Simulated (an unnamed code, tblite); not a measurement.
Removing and adding an electron: La(NMe2)3 (C6H18LaN3). Charge 0, multiplicity 1. Geometry: PBE-D4/def2-SVP. The unnamed code, gas phase; energy differences of separate SCF runs; the oxidised species was run as a doublet alone; the reduced species was run as a doublet alone.

```xyz
28

La    0.764   -0.072   -0.057
N     0.379    2.202   -0.364
C     0.313    2.679   -1.727
C     0.135    3.260    0.588
H    -0.687    3.108   -2.001
H     0.508    1.853   -2.453
H     1.066    3.480   -1.952
H     0.179    2.878    1.632
H     0.881    4.095    0.513
H    -0.872    3.737    0.462
N     0.286   -0.845    2.084
C     0.428    0.100    3.168
C    -0.194   -2.128    2.544
H    -0.535    0.312    3.703
H     0.801    1.086    2.798
H     1.154   -0.236    3.956
H    -0.306   -2.841    1.698
H     0.494   -2.609    3.289
H    -1.195   -2.065    3.046
N    -0.069   -1.416   -1.763
C    -0.554   -1.077   -3.080
C    -0.195   -2.829   -1.488
H     0.005   -1.599   -3.901
H    -0.465    0.015   -3.271
H    -1.634   -1.342   -3.227
H     0.182   -3.076   -0.466
H    -1.254   -3.198   -1.529
H     0.384   -3.473   -2.202
```

In the def2 sets La takes a core potential; there is no spin–orbit coupling. The xTB rows come from tblite. Single mean-field runs in def2-TZVP are fitted with def2-universal-jkfit.

```
           level  −HOMO (eV)  vertical IE (eV)  −LUMO (eV)  vertical EA (eV)  HOMO–LUMO gap (eV)  IE − EA (eV)                       remarks
        GFN1-xTB        9.07             11.31        8.85              6.43                0.22          4.88                             –
        GFN2-xTB        8.46             10.69        8.06              5.75                0.41          4.94                             –
PBE-D4/def2-TZVP        4.17              6.28        1.91              0.41                2.26          5.88  HOMO above zero (-1 doublet)
```

(1) Estimate the rows for r2SCANh-D4/def2-TZVP, PBE0-D4/def2-TZVP.

Results:

(1) 
| level | −HOMO (eV) | vertical IE (eV) | −LUMO (eV) | vertical EA (eV) | HOMO–LUMO gap (eV) | IE − EA (eV) | remarks |
| --- | --- | --- | --- | --- | --- | --- | --- |
| r2SCANh-D4/def2-TZVP | 4.78 | 6.49 | 1.35 | 0.37 | 3.42 | 6.12 | HOMO above zero (-1 doublet) |
| PBE0-D4/def2-TZVP | 5.31 | 6.69 | 1.31 | 0.37 | 4.00 | 6.32 | HOMO above zero (-1 doublet) |

   A HOMO above zero means that the electron is unbound at that level or that self-interaction error raises the level; the energy of removing that electron tells which. Raw xTB energy differences between charge states are shifted by several eV; the methods need an empirical correction for them. Sets without diffuse functions give affinities that are too small.

Wall times with 28 atoms in the input: PBE-D4/def2-TZVP single point in the unnamed code (3 runs), 3.7 to 5.5 s each on one NVIDIA H100 GPU, with 2 threads; PBE0-D4/def2-TZVP single point in the unnamed code (3 runs), 3 to 6 s each on one NVIDIA H100 GPU, with 2 threads; r2SCANh-D4/def2-TZVP single point in the unnamed code (3 runs), 4.2 to 7 s each on one NVIDIA H100 GPU, with 2 threads. They ran on 2 threads of AMD EPYC 7R13, plus one NVIDIA H100 GPU. The hosts and some GPUs were shared, so the times are rough. The unnamed code was a development build.
